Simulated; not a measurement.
H2BFSi, SMILES `B[Si]F` (lower singlet) (charge 0, multiplicity 1). This singlet lies 0.33 eV below the relaxed triplet at the level frozen-core CCSD(T)/cc-pVTZ.

Cartesian coordinates (Å):
```xyz
5

B     -0.6779     0.0113     0.0313
Si     1.2000    -0.1432     0.8201
F      2.0515     0.0304    -0.5530
H     -1.2636     1.0587    -0.0073
H     -1.3100    -0.9572    -0.2910
```
Charge 0, spin multiplicity 1.

The restricted HF start is unstable towards unrestricted orbitals.

**Question.** Give the natural occupations of the active orbitals, the CASSCF energy and the corrected energy for the program with frozen-core SC-NEVPT2@CASSCF(2e,2o)/cc-pVTZ // PBE0-D3(BJ)/def2-TZVP.

**Answer.** 
```json
{
  "natural_occupations": "1.91, 0.09",
  "CASSCF energy": "-414.2671 Ha",
  "corrected_energy": "-414.6887 Ha"
}
```
